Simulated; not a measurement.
Reaction (ligand exchange at the Si–N bond): `BN([SiH2]C)[SiH](C)C` + `BNC` → `BN(C)[SiH2]C` + `BN[SiH](C)C`

Isolated molecules relaxed with PBE0-D4/def2-TZVP; ΔE leaves out vibrations. CCSD(T)/CBS adds triple-zeta CCSD(T) − MP2 to the extrapolated MP2 energy (def2 sets, frozen cores). DFT in def2-TZVPP. B3LYP here is the variant with VWN-RPA as its local correlation; programs differ in this. Each species was taken in one conformer, which may not be the lowest.

Question: Is it downhill or uphill in electronic energy at CCSD(T)/CBS, and by how much? (An estimate is asked.)

Answer: the program gave: Uphill: ΔE = +9.2 kJ/mol.

Question: What do these levels give: PBE0-D4, BHLYP-D4, CAM-B3LYP-D4, PBE, revPBE, BLYP, B3LYP, CAM-B3LYP, SCS-MP2/def2-TZVPP, MP2/def2-QZVPP, MP2/CBS(def2), CCSD/CBS(def2)? (An estimate is asked.)

Answer: The calculation gave: PBE0-D4 11.1, BHLYP-D4 11.8, CAM-B3LYP-D4 9.3, PBE 5.8, revPBE 4.4, BLYP 2.1, B3LYP 3.5, CAM-B3LYP 4.3, SCS-MP2/def2-TZVPP 7.9, MP2/def2-QZVPP 9.4, MP2/CBS(def2) 9.5, CCSD/CBS(def2) 8.4 kJ/mol.

Largest T1 diagnostic among the species: 0.012.

The D4 term adds +7.1 kJ/mol with B3LYP and +4.5 kJ/mol with PBE0; it sums over pairs of atoms, weighted by their polarisabilities, and B3LYP, whose exchange is more repulsive, gets the larger term. Leaving LDA and LC-ωPBE aside and taking each functional with its dispersion term where it has one, the values, not all of them listed here, spread over 6.1 kJ/mol, from B2PLYP to BHLYP-D4.

Wall-clock times of runs on species here (9 to 21 atoms): LC-wPBE/def2-TZVPP single point (4 runs), 0.85 to 9.5 s each on 4 threads, plus one NVIDIA H100 GPU for one of the runs; CCSD(T)/def2-TZVPP single point (4 runs), 10 s to 13 min each on 4 threads, plus one NVIDIA H100 GPU for one of the runs. They ran on AMD EPYC 7R13 or Arm Neoverse V2. The hosts and some GPUs were shared, and the program was a development build.
